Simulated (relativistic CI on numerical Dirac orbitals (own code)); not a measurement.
# One change at a time: Rn²⁷⁺

Base calculation: Dirac-Coulomb-Breit CI, KLI orbitals optimised for each configuration, QED by a radiative potential, unscaled Slater integrals.

CI space (outside the closed core [Ar] 3d10): 4s2 4p6 4d10 4f13, 4s2 4p6 4d10 4f12 5s, 4s2 4p6 4d10 4f11 5s2, 4s2 4p6 4d9 4f14, 4s2 4p6 4d10 4f12 5p, 4s2 4p6 4d10 4f11 5s 5p, 4s2 4p6 4d10 4f11 5p2, 4s2 4p6 4d10 4f11 5s 5d, 4s2 4p6 4d10 4f12 5d, 4s2 4p5 4d10 4f14, 4s2 4p6 4d10 4f11 5p 5d, 4s2 4p6 4d9 4f12 5s2, 4s2 4p6 4d9 4f13 5s, 4s2 4p6 4d10 4f12 5f, 4s2 4p6 4d9 4f12 5s 5p, 4s2 4p6 4d10 4f12 6s, 4s2 4p6 4d10 4f11 5d2, 4s2 4p6 4d10 4f12 6p, 4s2 4p6 4d9 4f13 5p, 4s 4p6 4d10 4f14, 4s2 4p6 4d9 4f12 5p2, 4s2 4p6 4d10 4f12 5g, 4s2 4p6 4d8 4f14 5s, 4s2 4p6 4d10 4f12 6d, 4s2 4p5 4d10 4f12 5s2, 4s2 4p6 4d8 4f14 5p, 4s2 4p6 4d10 4f12 6f, 4s2 4p6 4d8 4f13 5s2, 4s2 4p6 4d10 4f12 7s, 4s2 4p6 4d10 4f12 7p, 4s2 4p6 4d8 4f14 5d, 4s2 4p5 4d10 4f13 5s, 4s2 4p5 4d9 4f14 5s, 4s 4p6 4d10 4f13 5s. Levels of other configurations are missing.

Variants: (1) P86 correlation estimate; (2) QED terms removed; (3) Breit term removed. Shifts of the energy above 4s2 4p6 4d10 4f13 2F°_7/2, in cm⁻¹, for the lowest level and the first level of each name with at least 55 % of one term (blank where a level changes its place among those of its configuration and J or its character, or is not in the variant):

```csv
Level,Base,Δ(1),Δ(2),Δ(3)
4s2 4p6 4d10 4f13 2F°_7/2,0,0,0,0
4s2 4p6 4d10 4f13 2F°_5/2,58525,0,-220,+2099
4s2 4p6 4d10 4f12 5s 4H_13/2,780040,+10813,-5647,-5427
4s2 4p6 4d10 4f12 5s 4F_9/2,793453,+10814,-5634,-6390
4s2 4p6 4d10 4f12 5s 4H_9/2,839654,+10813,-5855,-3783
4s2 4p6 4d10 4f12 5s 4H_11/2,841233,+10813,-5839,-3669
4s2 4p6 4d10 4f12 5s 4F_7/2,849730,+10814,-5859,-4194
4s2 4p6 4d10 4f12 5s 4F_5/2,858275,+10814,-5835,-4663
4s2 4p6 4d10 4f12 5s 2F_7/2,859730,+10813,-5840,-4213
4s2 4p6 4d10 4f12 5s 4P_1/2,889290,+10817,-5694,-7303
4s2 4p6 4d10 4f12 5s 4H_7/2,902947,+10813,-6061,-1778
4s2 4p6 4d10 4f12 5s 2I_13/2,905297,+10814,-5836,-2904
4s2 4p6 4d10 4f12 5s 2I_11/2,905628,+10815,-5837,-3068
4s2 4p6 4d10 4f12 5s 4P_3/2,913043,+10816,-5855,-5404
4s2 4p6 4d10 4f12 5s 2P_1/2,923159,+10816,-5820,-5640
4s2 4p6 4d10 4f12 5s 2S_1/2,1031346,+10817,-6013,-4128
4s2 4p6 4d10 4f12 5p 4G°_11/2,1242846,+12744,-1073,-9187
4s2 4p6 4d10 4f12 5p 2K°_13/2,1367947,+12746,-1265,-6205
4s2 4p6 4d10 4f12 5p 2H°_11/2,1369840,+12745,-1272,-6575
4s2 4p6 4d10 4f11 5s2 4I°_15/2,1632173,+19565,-11388,-11211
4s2 4p6 4d10 4f12 5p 4I°_15/2,1632726,+12745,-1312,-4630
4s2 4p6 4d10 4f12 5p 4H°_13/2,1653291,+12746,-1307,-4782
```

At this charge transitions that keep the count of f electrons are usually good to a few per cent. Terms inside the open d or f shell come out 10 to 20 % too wide with unscaled integrals. Levels that differ in their count of f electrons can be misplaced by several ten thousand cm⁻¹, since the correlation energy of f electrons is missing or only estimated; rates across such gaps can be off by orders of magnitude.

Ionisation energy from one configuration of each of the two ions, the ground ones as tabulated or assumed: base 950.793 eV; P86 correlation estimate 952.917 eV. The NIST ASD value (theoretical) is 920 ± 50 eV.

LS names give the leading component of a level, which can be under half, so a name can repeat, a term be missing and a line seem to break the LS rules.

Run times: 4 timed runs behind this took 12 to 14 s of wall time each, on one thread (processor not recorded).
